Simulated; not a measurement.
One change: `B[CH]([SiH3])[ZnH]` becomes `BC([SiH3])Br`.

PBE0-D4/def2-TZVP geometries, multiplicity 1.

Scalar relativity is left out up to krypton.

```
                                      property  `B[CH]([SiH3])[ZnH]`
         HOMO energy (ωB97M-V/def2-TZVPP) / eV                -10.10
             HOMO energy (PBE/def2-TZVPP) / eV                 -6.88
           HOMO energy (B3LYP/def2-TZVPP) / eV                 -7.76
size of the dipole moment (PBE/def2-TZVPP) / D                  1.29
             LUMO energy (PBE/def2-TZVPP) / eV                 -2.51
       HOMO–LUMO gap (ωB97M-V/def2-TZVPP) / eV                 10.11
```

Q: What does the change do to each property? (An estimate is asked.)

A: Computed: 
| property | `BC([SiH3])Br` | shift |
| --- | --- | --- |
| HOMO energy (ωB97M-V/def2-TZVPP) / eV | -9.98 | 0.12 |
| HOMO energy (PBE/def2-TZVPP) / eV | -6.54 | 0.34 |
| HOMO energy (B3LYP/def2-TZVPP) / eV | -7.52 | 0.24 |
| size of the dipole moment (PBE/def2-TZVPP) / D | 1.37 | 0.08 |
| LUMO energy (PBE/def2-TZVPP) / eV | -2.84 | -0.33 |
| HOMO–LUMO gap (ωB97M-V/def2-TZVPP) / eV | 10.02 | -0.09 |

With PBE0 the HOMO rises by 0.21 eV and the LUMO falls by 0.22 eV, so the gap narrows by about 0.43 eV. PBE moves the HOMO by 0.34 eV and ωB97M-V by 0.12 eV. Dipoles are sizes alone; their direction can turn.

B3LYP here is the variant with VWN-RPA as its local correlation; programs differ in this.

Spin–orbit coupling is left out; it splits and shifts lone-pair levels of the heavy atoms by tenths of an eV.

Positive LUMOs are unbound, so they and the gaps depend on the basis.

Wall-clock times of runs on species here (10 to 11 atoms): PBE0-D4/def2-TZVPP single point (2 runs), 3.2 to 3.4 s each; wB97M-V/def2-TZVPP single point (2 runs), 12 s each; PBE0-D4/def2-TZVP relaxation (2 runs), 27 to 39 s each. They ran on 4 threads of Arm Neoverse V1 or Arm Neoverse V2. The hosts were shared, and the program was a development build.
